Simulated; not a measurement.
Species: the lanthanum ion La3+. Configuration: [Kr] 4d10 5s1.75 5p6 6p0.25 (fractional occupations, a model configuration).

All-electron calculation, Dirac Kohn-Sham, AM05, spin-unpolarised, spherical densities, finite nucleus; open shells are shared between the two j in proportion to 2j + 1; Fermi nuclear charge, rms radius 4.855 fm. Program: a radial shooting solver on a logarithmic mesh with Libxc functionals.

Energy parts (hartree):
part                       energy
total                  -8489.2348
kinetic                 9082.2956
electron-nucleus      -20609.0949
Hartree                 3234.4966
exchange-correlation    -196.9321

Orbitals (lengths in bohr, moments of r in powers of bohr):
orbital,occ.,eigenvalue (hartree),<1/r>
1s1/2,2,-1422.326,61.97
2s1/2,2,-227.1680,14.58
2p1/2,2,-214.3654,14.57
2p3/2,4,-199.2069,13.24
3s1/2,2,-49.31211,5.248
3p1/2,2,-43.90795,5.163
3p3/2,4,-40.95392,4.834
3d3/2,4,-31.46603,4.699
3d5/2,6,-30.83332,4.615
4s1/2,2,-10.68969,2.173
4p1/2,2,-8.70047,2.070
4p3/2,4,-8.06815,1.962
4d3/2,4,-4.80245,1.744
4d5/2,6,-4.69254,1.717
5s1/2,1.75,-2.32225,0.8685
5p1/2,2,-1.76482,0.7771
5p3/2,4,-1.66443,0.7416
5d3/2,0,-0.90055,0.5530
5d5/2,0,-0.88899,0.5461
6s1/2,0,-0.76773,0.3771
6p1/2,0.0833333,-0.61974,0.3284
6p3/2,0.166667,-0.59983,0.3173

The highest occupied level is 6p3/2 at -16.322 eV. The configuration is held as typed, so some empty levels lie below it. Summed over all electrons, <r^2> = 42.22 bohr^2, which gives a Langevin (diamagnetic) susceptibility term of -33.4 x 10^-6 cm^3/mol. The density falls to 0.001 e/bohr^3 at r = 3.70 bohr. The electron density at the nucleus is 3.506e+05 e/bohr^3.

Cost: the run behind this took 0.15 s (wall time) on one thread of Arm Neoverse V2. The host was shared with other jobs.
